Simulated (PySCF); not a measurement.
MdH2, doublet: molecular constants

These are results of UPBE0/[Md Stuttgart RSC 1997 with ECP60, H def2-TZVP], scalar-relativistic core potentials, density fitting, no spin–orbit coupling, PySCF, not measurements.

The structure is a minimum.

Coordinates in bohr (charge 0 multiplicity 2):
```
Md    0.0000    0.0000   -0.0172
H     3.1111    0.0000    2.2021
H    -3.1111    0.0000    2.2021
```

```
Point group                                                                   : C2v
Bond lengths                                                                  : Md–H 2.022 Å (×2)
Bond angles                                                                   : H–Md–H 109.0°
Rotational constants                                                          : 6.111, 3.086, 2.05 cm⁻¹
Heat capacity Cp at 298.15 K                                                  : 39.5 J/(mol K)
Lowest empty level (α)                                                        : -1.36 eV
Zero-point energy                                                             : 18.9 kJ/mol
Dipole moment                                                                 : 5.72 D
Principal polarisabilities                                                    : 24.6, 47.2, 66.3 bohr³
Spin squared ⟨S²⟩                                                             : 0.752
Principal quadrupole moments (Buckingham, traceless) about the centre of mass : -11.93, 0.53, 11.40 D Å
Highest occupied level (α)                                                    : -5.58 eV
Enthalpy at 298.15 K above 0 K                                                : 10.53 kJ/mol
Entropy at 298.15 K and 1 bar (electronic part: spin only)                    : 249.6 J/(mol K)
Rotational symmetry number                                                    : 2
```

Harmonic modes (masses in u: Md 258.098, H 1.008):
| symmetry | ω (cm⁻¹) | IR (km/mol) | μ (u) | type |
| --- | --- | --- | --- | --- |
| a1 | 517 | 103 | 1.01 | bend |
| b2 | 1309 | 740 | 1.01 | stretch |
| a1 | 1333 | 259 | 1.01 | stretch |

In C2v the vibrations span 2a1 + b2. Here b1 is antisymmetric to the molecular plane and b2 lies in it.

Charges (e):
```
atom  Mulliken  Löwdin  polar tensor  spin (Mulliken)  Mayer order to Md1
 Md1      0.83    0.68          1.06             1.00                   –
H2,3     -0.41   -0.34         -0.53             0.00                0.77
```

Mulliken populations on Md1 (electrons outside its core potential): s 4.78, p 12.05, d 10.36, f 12.98.

Outer orbital energies (eV). α occupied: -7.29, -6.97, -6.96, -6.91, -6.75, -6.74, -6.38, -5.58; empty: -1.36, 0.02, 0.03, 0.03. β occupied: -7.10, -6.55, -6.53, -6.51, -6.06, -6.01, -5.88, -5.60; empty: -1.32, -0.22, 0.02, 0.03.

Formally Md is in oxidation state +2, with 13 electrons left for the f, d and s shells; the Mulliken f population is 12.98 and the spin on Md 1.00.

Only a few start shapes were tried, so a lower isomer may exist. Other spin states or occupations of the open shell can lie lower. The pruned grid is coarse for the open f shell: energies are uncertain by about 2 kJ/mol and soft modes are noisy. Spin–orbit coupling, left out here, can matter for elements this heavy.

The final relaxation and frequency run took roughly 80 core-seconds on a shared host.
